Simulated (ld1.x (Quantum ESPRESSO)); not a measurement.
# Pseudopotential generation for Cm (Z = 96): RRKJ, PBE, fully relativistic.

ld1.x (Quantum ESPRESSO) 7.5 input, shortened:

```
&input
   title='Cm', zed=96., rel=2, dft='PBE', iswitch=3,
   config='[Rn] 5f7 6d1 7s0.5 7p0', rel_dist='average'
 /
 &inputp
   pseudotype=2, tm=.false., lloc=-1, rcloc=2.20,
   nlcc=.true., new_core_ps=.true., rcore=1.10
 /
3
7S  1  0   0.50   0.00  2.30  2.30  0.0
7P  2  1   0.00   0.00  3.05  3.05  0.0
6D  3  2   1.00   0.00  2.65  2.65  0.0
 &test
   configts(1)='6d1 7s0.5 7p0'
 /
```

Open shells are filled in proportion to 2j + 1 (rel_dist='average').

All-electron outer shells of the reference configuration (PBE, scalar-relativistic, ld1.x):

| shell | level (eV) | outermost node (bohr) | outermost maximum (bohr) |
| --- | --- | --- | --- |
| 5f | -16.82 | 0.40 | 0.91 |
| 7s | -12.81 | 1.59 | 3.04 |
| 6d | -11.08 | 0.98 | 2.17 |
| 7p | -7.93 | 2.01 | 4.05 |

Question: Is a potential produced?

Answer: No. ld1.x (Quantum ESPRESSO) 7.5 stopped with "compute_chi: n is too large": the Bessel-function wave could not be built (negative determinant in compute_phi), and the routine for χ then failed on it.

Cost: the run behind this lasted 0.26 s of wall time on one thread (processor not recorded).
